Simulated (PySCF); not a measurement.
Cl2Pb (SMILES [Cl][Pb][Cl]), singlet, geometry from GFN2-xTB (such geometries of metal compounds can be far from the true shape) (core potentials on Pb); PBE/def2-SV(P) (PySCF).

Starting point, a job that works:

Input for PySCF:
```python
from pyscf import gto, scf, dft

mol = gto.Mole()
mol.atom = '''
    Pb    0.007651   -0.011172    0.463444
    Cl    1.261912    1.446514   -1.104634
    Cl   -1.298818   -1.392625   -1.130800
'''
mol.basis = 'def2-sv(p)'
mol.ecp = {'Pb': 'def2-sv(p)'}
mol.charge = 0
mol.spin = 0
mol.verbose = 4
mol.build()

mf = dft.RKS(mol)
mf.xc = 'pbe'
mf.kernel()
```

It converges to -1112.74725 Eh.

Edit:
```diff
 mf.xc = 'pbe'
+mf.grids.level = 0
 mf.kernel()
```

Q: What does the program do after this edit?

A: grids.level = 0 is too coarse. The run ends without an error, but with the wrong result: -1112.62901 Eh against -1112.74725 Eh for the correct input (74.2 kcal/mol). Signs: electrons on the grid 55.988 in place of 56.000.

Edit:
```diff
 mol.atom = '''
-    Pb    0.007651   -0.011172    0.463444
-    Cl    1.261912    1.446514   -1.104634
-    Cl   -1.298818   -1.392625   -1.130800
+Pb    0.00765115   -0.01117216    0.46344358
+CI    1.26191218    1.44651416   -1.10463352
+Cl   -1.29881774   -1.39262489   -1.13080023
 '''
```

Q: What happens when this is run?

A: The element symbol of atom 2 was typed as CI. The program stops before any SCF cycle: `RuntimeError: Unsupported atom symbol CI`.

Edit:
```diff
 mf.xc = 'pbe'
+mf.disp = 'd3-bj'
 mf.kernel()
```

Q: Predict the outcome of the edited job.

A: The dispersion key is misspelt. The program stops before any SCF cycle: `ValueError: Unknown dispersion version d3-bj.`.

Edit:
```diff
 mol.atom = '''
-    Pb    0.007651   -0.011172    0.463444
-    Cl    1.261912    1.446514   -1.104634
-    Cl   -1.298818   -1.392625   -1.130800
+Pb    0.00765115   -0.01117216    0.46344358
+Cl    1.26191218    1.44651416
+Cl   -1.29881774   -1.39262489   -1.13080023
 '''
```

Q: Predict the outcome of the edited job.

A: The z coordinate of atom 2 was lost. The program stops before any SCF cycle: `ValueError: Coordinates error in Cl    1.26191218    1.44651416`.
